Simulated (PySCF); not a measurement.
Species: mer-W(CNMe)3(CO)3, C₉H₉N₃O₃W (singlet state).
Bonds: W1–C2, W1–C8, W1–C14, W1–C20, W1–C22, W1–C24, C2–N3, N3–C4, C8–N9, N9–C10, C14–N15, N15–C16, C20–O21, C22–O23, C24–O25. Hydrogens: H5, H6, H7 on C4; H11, H12, H13 on C10; H17, H18, H19 on C16.

Method: PBE0-D3(BJ)/def2-SVP geometry optimisation, gas phase, def2 core potentials past Kr (PySCF); density fitting, grid level 1; the optimiser is geomeTRIC in internal coordinates, started from a GFN2-xTB structure with every atom displaced at random (about 0.03 Å).

Step 0: E = -21877.4350 eV
```
atom  x, y, z in Å  |  force x, y, z in eV/Å
W1     -0.6745   -0.0686    0.0076   -4.206   4.056  -0.539
C2     -0.7642   -0.0105    2.0334    0.353  -0.471  -1.894
N3     -0.8497   -0.0094    3.1806    0.789   0.206   3.724
C4     -0.7515   -0.0006    4.5896   -4.829  -1.024  -1.091
H5     -1.9028    0.0020    4.8905    2.191   0.021   0.124
H6     -0.3392    0.8807    4.9873    1.060   1.438   0.537
H7     -0.3521   -0.9209    4.9858    0.613  -0.481   0.176
C8     -0.6982    0.0226   -2.0653    0.816  -0.501  10.291
N9     -0.7874    0.0198   -3.1588   -0.642   0.155 -12.360
C10    -0.8465   -0.0099   -4.5807   -0.584   0.555   0.500
H11    -1.9018    0.0940   -4.9109    0.249  -0.303   0.144
H12    -0.4176   -0.9412   -4.9702    0.003  -0.055   0.013
H13    -0.3346    0.8589   -5.0348    0.199  -0.193   0.299
C14     1.2671    0.0125    0.0184    5.331  -0.856  -0.068
N15     2.4709   -0.0318    0.0018   -1.985   0.603   0.234
C16     3.8775    0.0357    0.0327   -1.205  -2.008  -1.602
H17     4.2442   -0.5475    0.8608    0.410  -0.330   0.768
H18     4.2226    1.0356    0.0989    0.563   1.406  -0.024
H19     4.2446   -0.4853   -0.9033    0.069   0.706   0.701
C20    -2.7945    0.0324    0.0129    3.034  -0.689  -0.172
O21    -3.9172    0.0150   -0.0246   -2.774   0.247   0.027
C22    -0.7389    1.9395   -0.0234   -0.025   8.739   0.012
O23    -0.8012    3.1812   -0.0483    0.261  -7.513   0.090
C24    -0.7814   -1.9745   -0.0203    0.602  -6.962   0.351
O25    -0.7836   -3.1660    0.0107   -0.293   3.256  -0.240
```

Step 1: E = -21879.3039 eV
```
atom  x, y, z in Å  |  force x, y, z in eV/Å
W1     -0.7061   -0.0601   -0.0151   -1.782   1.307  -0.256
C2     -0.7359   -0.0217    2.0760   -0.110  -0.244  -0.375
N3     -0.8161   -0.0101    3.2481    0.536   0.110   0.583
C4     -0.7646    0.0116    4.6535   -2.239  -0.259  -0.351
H5     -1.8384    0.0207    5.0102    0.800   0.046  -0.057
H6     -0.3150    0.9249    5.0374    0.519   0.165   0.120
H7     -0.3456   -0.9163    5.0534    0.480   0.012   0.084
C8     -0.7439    0.0009   -2.1361    0.130  -0.342   2.321
N9     -0.8412    0.0125   -3.2907    0.007   0.093  -2.288
C10    -0.9218    0.0117   -4.6935   -0.310   0.352   0.256
H11    -1.9751    0.1157   -5.0055    0.031  -0.200  -0.013
H12    -0.5005   -0.9151   -5.1042    0.018  -0.032  -0.080
H13    -0.3993    0.8855   -5.1143    0.181  -0.099   0.034
C14     1.3492   -0.0178    0.0330    1.236  -0.490  -0.147
N15     2.5339   -0.0459    0.0443   -0.498   0.362   0.130
C16     3.9356    0.0332    0.1073   -0.405  -0.873  -0.454
H17     4.3024   -0.5461    0.9634    0.091   0.074   0.255
H18     4.2745    1.0677    0.1797    0.135   0.280  -0.019
H19     4.3625   -0.4609   -0.7911    0.024   0.355   0.144
C20    -2.8139    0.0262   -0.0424    1.720  -0.499  -0.042
O21    -3.9537    0.0387   -0.0825   -0.944   0.186   0.028
C22    -0.7523    1.9965   -0.0459    0.104   1.456   0.036
O23    -0.8161    3.1582   -0.0777    0.052  -1.438   0.027
C24    -0.7983   -2.0914   -0.0275    0.326  -1.612   0.155
O25    -0.8302   -3.2548   -0.0091   -0.103   1.290  -0.093
```

Step 2: E = -21879.5011 eV
```
atom  x, y, z in Å  |  force x, y, z in eV/Å
W1     -0.7183   -0.0381    0.0136   -0.109   0.233  -0.125
C2     -0.7823   -0.0253    2.0967   -0.022  -0.024   0.388
N3     -0.8873   -0.0110    3.2718    0.146   0.017  -0.162
C4     -0.9141    0.0127    4.6713   -0.138  -0.064  -0.181
H5     -1.9456    0.0256    5.0363   -0.312   0.041   0.028
H6     -0.4257    0.9226    5.0528    0.181  -0.124   0.068
H7     -0.4547   -0.9015    5.0784    0.221   0.130   0.069
C8     -0.7305   -0.0177   -2.0774   -0.160  -0.048  -0.116
N9     -0.8049    0.0011   -3.2523    0.114  -0.012  -0.004
C10    -0.8730    0.0185   -4.6496   -0.088   0.135   0.070
H11    -1.9192    0.1070   -4.9831   -0.016  -0.069  -0.006
H12    -0.4435   -0.9030   -5.0701    0.015  -0.008  -0.050
H13    -0.3273    0.8877   -5.0496    0.071  -0.041  -0.029
C14     1.3705   -0.0401   -0.0284    0.275  -0.140   0.100
N15     2.5460   -0.0581   -0.0550    0.177   0.130  -0.002
C16     3.9444    0.0163   -0.0398   -0.044  -0.206   0.077
H17     4.3497   -0.5422    0.8214   -0.023   0.112   0.017
H18     4.2775    1.0643    0.0202    0.020  -0.023   0.001
H19     4.3669   -0.4445   -0.9447    0.012   0.059  -0.107
C20    -2.7401    0.0030    0.0265   -0.001  -0.076  -0.089
O21    -3.8891    0.0327    0.0225   -0.409   0.027   0.027
C22    -0.7361    2.0149    0.0001    0.057  -1.165   0.017
O23    -0.7889    3.1521   -0.0241   -0.025   1.327  -0.008
C24    -0.7715   -2.0833    0.0128    0.092   0.133   0.036
O25    -0.8129   -3.2300    0.0204   -0.033  -0.344  -0.018
```

Q: Estimate the geometry and energy of step 3. (The exact step hangs on the optimiser's Hessian estimate; all steps are aligned on step 2, rigid shifts and turns removed.)

A: E = -21879.5404 eV, largest force 0.262 eV/Å
```
atom  x, y, z in Å  |  force x, y, z in eV/Å
W1     -0.7484   -0.0260   -0.0188    0.076   0.061   0.046
C2     -0.7522   -0.0212    2.0757   -0.231   0.027   0.121
N3     -0.8217   -0.0099    3.2522    0.131  -0.009  -0.101
C4     -0.8309    0.0081    4.6508   -0.039  -0.024  -0.014
H5     -1.8611    0.0221    5.0376   -0.069   0.017  -0.029
H6     -0.3161    0.9067    5.0280    0.044  -0.061   0.031
H7     -0.3388   -0.8934    5.0505    0.062   0.063   0.026
C8     -0.7770   -0.0202   -2.1128   -0.056   0.035  -0.157
N9     -0.8477   -0.0029   -3.2893    0.096  -0.029   0.116
C10    -0.9212    0.0164   -4.6862   -0.046   0.041   0.010
H11    -1.9689    0.0945   -5.0186   -0.005  -0.016   0.005
H12    -0.4916   -0.9039   -5.1125    0.011   0.002  -0.004
H13    -0.3719    0.8813   -5.0920    0.019  -0.021  -0.001
C14     1.3650   -0.0411    0.0130   -0.025  -0.034  -0.097
N15     2.5411   -0.0563    0.0245   -0.012   0.062   0.030
C16     3.9374    0.0075    0.0803    0.044  -0.054   0.063
H17     4.3158   -0.5405    0.9593   -0.015   0.039  -0.015
H18     4.2726    1.0548    0.1501    0.004  -0.016   0.000
H19     4.3875   -0.4435   -0.8171   -0.012   0.005  -0.045
C20    -2.7886   -0.0045   -0.0478   -0.009   0.056   0.055
O21    -3.9409    0.0231   -0.0685    0.051  -0.034  -0.004
C22    -0.7547    2.0351   -0.0234   -0.074   0.044  -0.055
O23    -0.7958    3.1855   -0.0395    0.056  -0.129   0.031
C24    -0.7818   -2.0801   -0.0146   -0.017   0.185  -0.017
O25    -0.8202   -3.2278   -0.0102    0.015  -0.210   0.004
```

The energy changes by -0.0393 eV. The first-order estimate −F·Δx gives -0.0824 eV and the mean of the old and new forces, exact on a quadratic surface, -0.0383 eV. The step makes an angle of 85° with the force vector and moves no atom by more than 0.142 Å.

What follows is the cost of the whole optimisation. The run took 4.7 min wall, 11 min CPU on Intel Xeon 6975P-C, 2 threads, shared host with 192 logical CPUs at a one-minute load of 26, and the process peaked at 2.5 GiB of memory.
